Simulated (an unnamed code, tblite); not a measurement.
Forces on Cu(C2H4)(OH) (C₂H₅CuO) at its PBE0-D4/def2-SVP geometry. Total charge 0; singlet.

The xTB rows come from tblite.

GFN1-xTB (tblite), largest force 0.62 eV/Å:

```xyz
9
positions Å, forces eV/Å
Cu   -0.326   -0.796    0.173   -0.007   -0.285   -0.093
C     0.997    0.721    0.070    0.028   -0.001    0.004
C    -0.103    1.001   -0.711   -0.012    0.009   -0.024
H     1.091    1.123    1.084    0.039   -0.005   -0.413
H     1.908    0.296   -0.365   -0.257    0.296    0.119
H    -0.098    0.807   -1.789    0.059    0.215    0.343
H    -0.916    1.635   -0.340    0.361   -0.087   -0.184
O    -0.999   -2.393    0.546   -0.230    0.353    0.453
H    -1.555   -2.394    1.332    0.018   -0.496   -0.205
```

GFN2-xTB (tblite), largest force 0.65 eV/Å:

```
Cu -0.050 -0.198 -0.001
C -0.104 -0.425 0.165
C -0.259 -0.385 0.055
H 0.015 -0.028 -0.494
H -0.360 0.334 0.146
H 0.075 0.223 0.455
H 0.434 -0.134 -0.197
O 0.087 0.636 0.107
H 0.162 -0.023 -0.237
```

r2SCAN-D4/def2-TZVP (unnamed code), largest force 0.35 eV/Å:

```
Cu 0.104 0.253 -0.057
C 0.213 -0.183 0.214
C -0.312 -0.049 -0.158
H -0.033 -0.113 -0.293
H -0.261 0.126 0.116
H 0.007 0.057 0.307
H 0.238 -0.182 -0.101
O 0.066 0.102 -0.055
H -0.022 -0.011 0.026
```

Wall time with 9 atoms in the input: r2SCAN-D4/def2-TZVP single point in the unnamed code, 6 s on 4 threads, on Arm Neoverse N1. Time covers all that its run computed. The hosts were shared, and the unnamed code was a development build.
